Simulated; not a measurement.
Reactions of C2H6O2Si (`CO[Si]OC`).

Program: an electronic-structure code. Geometries: PBE0-D4/def2-TZVP. ΔE: electronic, gas phase. CCSD(T)/CBS adds triple-zeta CCSD(T) − MP2 to the extrapolated MP2 energy (def2 sets, frozen cores). This one scheme is used for every species, atoms too. Double bonds are as drawn, so ΔE can hold a change between cis and trans. DFT in def2-TZVPP. No spin–orbit coupling; open shells (•) take unrestricted orbitals. Spin–orbit coupling would lower the free atoms: a little for C, O, Si. Elements past krypton have def2 core potentials. Bonds to Sn, Zn are less sure, by a few kJ/mol each and by 10 to 20 or more in all where they break to atoms, as the def2 sets lack core-valence functions. Scalar relativity is left out up to krypton. Each species was taken in one conformer, which may not be the lowest.

```
                                                                 reaction  CCSD(T)/CBS(def2) (kcal/mol)
              `CO[Si]OC` + `[NH2][Sn][NH2]` → `CO[Si]N` + `C[O][Sn][NH2]`                          -1.4
`CO[Si]OC` + `[CH3][Al]([NH2])[NH2]` → `CO[Si]C` + `C[O][Al]([NH2])[NH2]`                           5.3
                                             `CO[Si]OC` → `O/C=C/[SiH2]O`                           1.6
                                              `CO[Si]OC` → `C=C[SiH](O)O`                             ?
                                      `CO[Si]OC` + H₂ → `CO[SiH]` + CH₃OH                             ?
              `CO[Si]OC` + `C/N=C\[SiH3]` → `C/N=C(\C)[SiH3]` + `CO[Si]O`                         -20.6
                               `CO[Si]OC` → `[CH2]` (triplet) + `CO[Si]O`                             ?
                                    `CO[Si]OC` → 2 C• + 6 H• + 2 O• + Si•                        1023.0
                    `CO[Si]OC` + `C[CH2][ZnH]` → `CC[Si]OC` + `C[O][ZnH]`                          20.2
                        `CO[Si]OC` + `F/C=C/Cl` → `CO[Si]Cl` + `CO/C=C/F`                          -3.5
```

(1) Fill in the missing values. (Estimate.)

Largest T1 diagnostic: 0.017, for `C[O][ZnH]`.

Results:

(1) The calculation gave: `CO[Si]OC` → `C=C[SiH](O)O`: -38.3 kcal/mol; `CO[Si]OC` + H₂ → `CO[SiH]` + CH₃OH: +30.9 kcal/mol; `CO[Si]OC` → `[CH2]` (triplet) + `CO[Si]O`: +87.5 kcal/mol.

Wall times of runs on species here (2 to 14 atoms): PBE0-D4/def2-TZVPP single point (22 runs), 0.05 to 3.9 s each; PBE0-D4/def2-TZVP relaxation (22 runs), 0.15 to 83 s each; CCSD(T)/def2-TZVPP single point (20 runs), 0.1 s to 8.3 min each; PBE0-D4/def2-TZVP vibrational analysis (19 runs), 0.15 s to 3.1 min each. They ran on 2 to 4 threads of various AMD EPYC and Arm Neoverse processors (where recorded). Some hosts were shared, so the times are rough. The program was a development build.
